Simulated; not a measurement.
Reactions of C₂H₈O₂Sn, SMILES `C[O][SnH]([CH3])[OH]`.

Gas-phase electronic energies from the program, PBE0-D4/def2-TZVP geometries. CBS: MP2 limit from def2 TZ/QZ plus the TZ coupled-cluster correction, frozen cores. This one scheme is used for every species. DFT in def2-TZVPP. def2 core potentials past Kr. For Au, Br, Ge, In, Sn, Y outer-core shells are correlated without core-valence functions, which leaves a few kJ/mol of doubt a bond. Scalar relativity is left out up to krypton. One conformer a species, not always the lowest.

| reaction | CCSD(T)/CBS(def2) (kcal/mol) |
| --- | --- |
| `C[O][SnH]([CH3])[OH]` + `BNC` → `BN(C)C` + `[CH3][SnH]([OH])[OH]` | -10.1 |
| `C[O][SnH]([CH3])[OH]` + `BBr` → `C[O][SnH]([OH])[Br]` + `BC` | -8.6 |
| `C[O][SnH]([CH3])[OH]` + `C[N](C)[In]([OH])[O][SiH3]` → `C[O][In]([O][SiH3])[N](C)C` + `[CH3][SnH]([OH])[OH]` | -0.1 |
| `C[O][SnH]([CH3])[OH]` + `C=CCCC` → `C=C[CH2][SnH]([CH3])[O]C` + `CCO` | 20.5 |
| `C[O][SnH]([CH3])[OH]` + `N[CH2][GeH3]` → `CN[CH2][GeH3]` + `C[O][SnH2][OH]` | ? |
| `C[O][SnH]([CH3])[OH]` + `COBCl` → `C[O][SnH]([OH])[Cl]` + `CBOC` | ? |
| `C[O][SnH]([CH3])[OH]` + `NC1=NCC1` → `C[O][SnH]([CH3])[NH2]` + `OC1=NCC1` | 7.8 |
| `C[O][SnH]([CH3])[OH]` + `O[SiH2]N[SiH2][AlH2]` → `[CH3][SnH]([OH])[AlH2]` + `CO[SiH2]N[SiH2]O` | ? |
| `C[O][SnH]([CH3])[OH]` + `[OH][Y]([F])[Cl]` → `C[O][SnH]([OH])[OH]` + `[CH3][Y]([F])[Cl]` | 38.6 |
| `C[O][SnH]([CH3])[OH]` + `[Br][Au]` → `[CH3][SnH]([OH])[Br]` + `C[O][Au]` | 18.1 |

Q: Fill in the missing values. (Estimate.)

A: The calculation gave: `C[O][SnH]([CH3])[OH]` + `N[CH2][GeH3]` → `CN[CH2][GeH3]` + `C[O][SnH2][OH]`: +16.4 kcal/mol; `C[O][SnH]([CH3])[OH]` + `COBCl` → `C[O][SnH]([OH])[Cl]` + `CBOC`: -5.3 kcal/mol; `C[O][SnH]([CH3])[OH]` + `O[SiH2]N[SiH2][AlH2]` → `[CH3][SnH]([OH])[AlH2]` + `CO[SiH2]N[SiH2]O`: -29.3 kcal/mol.

Largest T1 diagnostic: 0.033, for `C[O][Au]`, so its coupled-cluster energy is less sure.

Wall-clock times of runs on species here (2 to 20 atoms): PBE0-D4/def2-TZVPP single point (30 runs), 0.75 to 47 s each on 2 to 4 threads, plus one NVIDIA H100 GPU for 6 of the runs; PBE0-D4/def2-TZVP vibrational analysis (16 runs), 13 s to 5 min each on 2 to 4 threads. They ran on various AMD EPYC, Arm Neoverse and Intel Xeon processors (where recorded). Some hosts and some GPUs were shared, and the program was a development build.
